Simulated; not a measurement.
**Abstraction of H: CH2Br2 + HS → CHBr2 + H2S**

Species: CH2Br2 (dibromomethane) `BrCBr`, singlet; HS, doublet; CHBr2 `Br[CH]Br`, doublet; H2S (hydrogen sulfide) `S`, singlet. A radical takes H: the energy is the difference in strength between the C–H bond broken and the S–H bond made.

Shapes, held fixed at every level: PBE0-D4/def2-TZVP. Programs: an electronic-structure code. The zero-point and thermal change to 298 K, harmonic and unscaled (PBE0-D4/def2-TZVP), is -10.5 kJ/mol.

(1) Estimate ΔH(298 K) of this reaction.

Results:

(1) The highest level, CCSD(T)/def2-TZVPP, gives ΔH(298 K) = +28.4 kJ/mol; the levels span +7.7 to +44.7. The column of differences is taken from that level and isn't an error. No measured value is set beside it here. Open shells run unrestricted. Relativity is left out for Br. Outer-core shells of Br are correlated, in sets that cover them unevenly. Core time is wall time times threads, on shared x86 and Arm servers, and rough.

| level | kind | ΔH(298 K) (kJ/mol) | less CCSD(T)/def2-TZVPP | core time (sum over the molecules) |
| --- | --- | --- | --- | --- |
| HF/def2-SVP | Hartree–Fock | +44.7 | +16.3 | – |
| PBE-D4/def2-TZVPP | GGA | +7.7 | -20.7 | 15 s |
| r2SCAN-D4/def2-TZVPP | meta-GGA | +8.7 | -19.7 | 36 s |
| BHLYP-D4/def2-TZVPP | global hybrid | +29.1 | +0.7 | 2.9 min |
| wB97X-V/def2-TZVPP | range-separated hybrid | +21.6 | -6.8 | 49 s |
| CCSD/def2-SVP | coupled cluster or CI | +35.3 | +6.9 | – |
| CCSD(T)/def2-TZVPP | coupled cluster or CI | +28.4 | 0.0 | 3.1 min |

Cost: 28 timed runs behind this (inputs of 2 to 5 atoms) took 0.15 to 75 s of wall time each (median 2.4 s), on 2 to 4 threads of AMD EPYC 7R13 or Arm Neoverse V1 (where recorded). For example: CCSD(T)/def2-SVP single point (4 runs), 0.15 to 8 s each; PBE0-D4/def2-TZVP vibrational analysis (4 runs), 2.9 to 63 s each. This isn't a like-for-like benchmark. Some hosts were shared, so the times are rough. The program was a development build.
